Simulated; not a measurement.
A set of 12 reactions (redistribution), with CCSD(T)/CBS values in kJ/mol:

```json
{"reaction": "`C[SiH]1[SiH2]B1[SiH3]` + `N[Si](N)(F)Cl` → `C[SiH]1[SiH2]B1N` + `N[Si](F)([SiH3])Cl`", "ΔE": "13.6"}
{"reaction": "`[OH][Hf]([Cl])([Cl])[Cl]` + `Cl[Si](Br)(Br)Br` → `[Cl][Hf]([Cl])([Cl])[Br]` + `O[Si](Cl)(Br)Br`", "ΔE": "-38.5"}
{"reaction": "`S[SiH2][SiH2]CCl` + `CSB(C)C` → `CS[SiH2][SiH2]S` + `CB(C)CCl`", "ΔE": "15.1"}
{"reaction": "`[GeH3][GeH2][GeH2][GeH2][GeH3]` + `[GeH3][SiH2][GeH2][SiH2][GeH2][GeH3]` → `[GeH3][GeH2][GeH2][GeH2][GeH2][GeH3]` + `[GeH3][SiH2][GeH2][SiH2][GeH3]`", "ΔE": "-0.5"}
{"reaction": "`C[SiH2][Al]([F])[Cl]` + `OBS` → `C[SiH2]BS` + `[OH][Al]([F])[Cl]`", "ΔE": "3.4"}
{"reaction": "`[F][Ge]([F])([SH])[Cl]` + `ClB(Cl)[SeH]` → `[F][Ge]([SH])([Cl])[Cl]` + `FB(Cl)[SeH]`", "ΔE": "-57.8"}
{"reaction": "`[NH2][Sn][SH]` + `CS[AsH2]` → `C[S][Sn][SH]` + `N[AsH2]`", "ΔE": "-2.0"}
{"reaction": "`[CH3][SnH]([F])[SiH2]F` + `C=CN[SiH2]C` → `C[SiH2]N[SiH2]F` + `C=[CH][SnH]([CH3])[F]`", "ΔE": "-102.4"}
{"reaction": "`C=CBB(C)F` + `[AlH2][CH2][SiH3]` → `C=CBC[SiH3]` + `C[B](F)[AlH2]`", "ΔE": "12.4"}
{"reaction": "`[CH3][Al]([Cl])[O][SiH3]` + `C[SiH2]BCl` → `C[SiH2][Al]([CH3])[Cl]` + `[SiH3]OBCl`", "ΔE": "2.6"}
{"reaction": "`[NH2][Ga]([NH2])[SH]` + `[NH2][Ga]([NH2])[F]` → `[NH2][Ga]([F])[SH]` + `[NH2][Ga]([NH2])[NH2]`", "ΔE": "5.6"}
{"reaction": "`[CH3][Cd][CH3]` + `C[O][In]([NH2])[SH]` → `[CH3][Cd][NH2]` + `C[O][In]([CH3])[SH]`", "ΔE": "3.1"}
```

Calculated with an electronic-structure code (gas phase, PBE0-D4/def2-TZVP geometries, no zero-point term in ΔE). CBS: MP2 limit from def2 TZ/QZ plus the TZ coupled-cluster correction, frozen cores. This one scheme is used for every species. DFT in def2-TZVPP. B3LYP here is the variant with VWN-RPA as its local correlation; programs differ in this. Elements past krypton have def2 core potentials. For As, Br, Cd, Ga, Ge, Hf, In, Se, Sn outer-core shells are correlated without core-valence functions, which leaves a few kJ/mol of doubt a bond. Scalar relativity is left out up to krypton. One conformer a species, not always the lowest.

Problem. Give the mean, mean absolute and largest difference (level minus CCSD(T)/CBS, kJ/mol) for: PBE-D4, PBE0-D4, B3LYP-D4, B2PLYP, r2SCAN, PBE0, B3LYP, HF/def2-TZVPP, MP2/def2-TZVPP, SCS-MP2/def2-TZVPP, CCSD/def2-TZVPP, CCSD(T)/def2-TZVPP, SCS-MP2/def2-QZVPP, MP2/CBS(def2). (Best estimate.)

Solution. Computed: 
| level | mean | mean absolute | largest |
| --- | --- | --- | --- |
| PBE-D4 | 1.2 | 9.4 | 37.8 |
| PBE0-D4 | 0.4 | 7.3 | 28.8 |
| B3LYP-D4 | 0.2 | 4.9 | 21.0 |
| B2PLYP | 1.0 | 3.1 | 11.5 |
| r2SCAN | 1.0 | 4.4 | 22.9 |
| PBE0 | 1.1 | 7.6 | 30.8 |
| B3LYP | 1.4 | 6.7 | 24.8 |
| HF/def2-TZVPP | -1.3 | 6.3 | -20.4 |
| MP2/def2-TZVPP | 1.0 | 3.3 | 17.3 |
| SCS-MP2/def2-TZVPP | 0.9 | 2.6 | 8.7 |
| CCSD/def2-TZVPP | -0.4 | 1.7 | -4.4 |
| CCSD(T)/def2-TZVPP | -0.3 | 1.1 | -3.6 |
| SCS-MP2/def2-QZVPP | 1.0 | 2.6 | 8.2 |
| MP2/CBS(def2) | 1.2 | 3.4 | 16.8 |

The largest T1 diagnostic in the set is 0.016, for `[NH2][Sn][SH]` (customary mark 0.02).

CCSD(T)/CBS is a level of theory with its own doubt, and the functionals carry their triple-zeta basis error, so these figures describe this set and don't rank the functionals.

Wall times of runs on species here (5 to 20 atoms): PBE-D4/def2-TZVPP single point (48 runs), 0.85 to 7.5 s each on 2 to 11 threads, plus one NVIDIA H100 GPU for 6 of the runs; PBE0-D4/def2-TZVPP single point (48 runs), 0.85 to 10 s each on 2 to 11 threads, plus one NVIDIA H100 GPU for 6 of the runs; CCSD(T)/def2-QZVPP single point (5 runs), 3 to 43 s each on one NVIDIA H100 GPU, with 2 threads; MP2/def2-QZVPP single point (43 runs), 3.1 to 88 s each on 2 to 11 threads, plus one NVIDIA H100 GPU for 8 of the runs; CCSD(T)/def2-TZVPP single point (48 runs), 1.7 s to 15 min each on 2 to 11 threads, plus one NVIDIA H100 GPU for 13 of the runs; PBE0-D4/def2-TZVP vibrational analysis (30 runs), 17 s to 6.7 min each on 2 to 4 threads, plus one NVIDIA H100 GPU for 2 of the runs. They ran on various AMD EPYC, Arm Neoverse and Intel Xeon processors (where recorded). Some hosts and some GPUs were shared, and the program was a development build.
